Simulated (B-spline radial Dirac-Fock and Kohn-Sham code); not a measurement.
These are calculated numbers from a radial B-spline solver; the model is Dirac-Fock energy differences between relaxed states, corrected for Breit and QED terms. The model has no electron correlation.

**Question.** Identify the element and charge state from the binding energies below (tabulated ground configuration; the least bound level is included).

| level | binding energy (eV) |
| --- | --- |
| K | 131721.9 |
| L1 | 25438.7 |
| M2 | 6319.9 |
| M4 | 4527.6 |
| M5 | 4301.9 |
| N1 | 1926.2 |
| O6,7 | 157.9 |

**Answer.** Bk¹⁰⁺: Z = 97 with 87 electrons, [Xe] 4f14 5d10 5f5 6s2 6p2. The hydrogen-like estimate √(E/Ry) = 98.4 for the K level lies 1.4 above Z (screening lowers it, relativity raises it); the outermost level, at 157.9 eV, fixes the charge.

**Question.** An atom or ion in its tabulated ground configuration has these computed binding energies (the last is its least bound level). Which is it?

```csv
level,binding energy (eV)
1s,50796.4
2s,8943.0
2p3/2,7804.5
4s,897.1
4p1/2,816.5
4p3/2,779.8
4d,644.1
```

**Answer.** Gd²⁰⁺: Z = 64 with 44 electrons, [Kr] 4d8. The hydrogen-like estimate √(E/Ry) = 61.1 for the K level lies 2.9 below Z (screening lowers it, relativity raises it); the outermost level, at 644.1 eV, fixes the charge.

**Question.** Identify the element and charge state from the binding energies below (tabulated ground configuration; the least bound level is included).

```tsv
level	binding energy (eV)
1s	99596.6
2p3/2	15809.5
3s	5662.1
3p3/2	4712.6
4s	2186.9
4d5/2	1600.0
4f	1309.7
```

**Answer.** Rn³³⁺: Z = 86 with 53 electrons, [Kr] 4d10 4f7. The hydrogen-like estimate √(E/Ry) = 85.6 for the K level lies 0.4 below Z (screening lowers it, relativity raises it); the outermost level, at 1309.7 eV, fixes the charge.

**Question.** An atom or ion in its tabulated ground configuration has these computed binding energies (the last is its least bound level). Which is it?

| level | binding energy (eV) |
| --- | --- |
| K | 149133.5 |
| L1 | 31994.0 |
| L2 | 31040.5 |
| L3 | 24950.4 |
| M4 | 8367.8 |
| N1 | 5084.6 |
| N4,5 | 4052.6 |

**Answer.** Md⁶¹⁺: Z = 101 with 40 electrons, [Kr] 4d4. The hydrogen-like estimate √(E/Ry) = 104.7 for the K level lies 3.7 above Z (screening lowers it, relativity raises it); the outermost level, at 4052.6 eV, fixes the charge.

**Question.** Identify the element and charge state from the binding energies below (tabulated ground configuration; the least bound level is included).

```
level  binding energy (eV)
   2s              28250.5
2p3/2              22136.6
3p1/2               8547.3
3p3/2               7301.4
   4s               3810.0
4d5/2               2873.7
   4f               2520.8
```

**Answer.** Cf⁴⁸⁺: Z = 98 with 50 electrons, [Kr] 4d10 4f4.
